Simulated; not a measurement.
Reaction (formal exchange of groups at a B–C bond): `BCO[SiH3]` + `CC(C)(C)Cl` → `BC(C)(C)Cl` + `CCO[SiH3]`

Gas-phase electronic energies from the program, PBE0-D4/def2-TZVP geometries. CBS: MP2 limit from def2 TZ/QZ plus the TZ coupled-cluster correction, frozen cores. DFT in def2-TZVPP. Each species was taken in one conformer, which may not be the lowest. Close contacts that the SMILES don't draw, and that count in the energies: Cl···B 2.09 Å in `BC(C)(C)Cl`.

```
             level  ΔE (kcal/mol)
            B2PLYP           -4.4
CCSD(T)/def2-TZVPP           -4.2
```

(1) What does CCSD(T)/CBS give? (Estimate.)

Largest T1 diagnostic among the species: 0.011.

Results:

(1) Computed: -3.9 kcal/mol. The listed levels differ from it by -0.5, -0.3 kcal/mol.

In def2-TZVPP, CCSD(T) changes the Hartree–Fock value by −4.7 kcal/mol (the triples alone add −1.1 kcal/mol) and MP2 changes it by −4.9 kcal/mol. From PBE to PBE0 (25 % exact exchange), in def2-TZVPP and without D4, ΔE moves by +1.4 kcal/mol.

CCSD(T)/CBS has its own doubt, a few kJ/mol and more with outer-core shells, so smaller differences from it don't rank the levels.

Wall times of runs on species here (11 to 14 atoms): PBE0-D4/def2-TZVPP single point (4 runs), 2.4 to 3.3 s each; CCSD(T)/def2-TZVPP single point (4 runs), 1.8 to 3.7 min each. They ran on 2 to 4 threads of various Arm Neoverse and Intel Xeon processors. The hosts were shared with other jobs. The program was a development build.
